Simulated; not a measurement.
Results of a calculation; reference values are marked as such.
Species: Hs14+. Configuration: [Rn] 5f8. Code: a radial shooting solver on a logarithmic mesh with Libxc functionals. Model: Dirac Kohn-Sham, relativistic LDA (MacDonald-Vosko exchange, VWN5 correlation), spin-unpolarised, spherical densities, finite nucleus; open shells fill j = l - 1/2 first; Fermi nuclear charge, rms radius 5.97 fm (estimated from 0.836 A^(1/3) + 0.57 fm).

Spin-orbit splittings of the eigenvalues, e(l+1/2) - e(l-1/2), with zeta = 2 splitting/(2l+1) and mean radii in bohr:

shell  occ.  splitting (eV)  zeta (eV)  <r> j=l-1/2  <r> j=l+1/2
2p        6            8662       5775      0.03412      0.04671
3p        6            2080       1387       0.1062       0.1286
3d       10           374.8      149.9       0.1097       0.1160
4p        6           585.8      390.5       0.2413       0.2828
4d       10           99.08      39.63       0.2743       0.2856
4f       14           28.90      8.257       0.2650       0.2703
5p        6           167.2      111.5       0.4955       0.5749
5d       10           25.23      10.09       0.6071       0.6304
5f        8           5.588      1.596       0.7130       0.7255
6p        6           44.52      29.68       0.9933        1.137

Timing: the calculation behind this took 0.19 s (wall time) on one thread (processor not recorded).
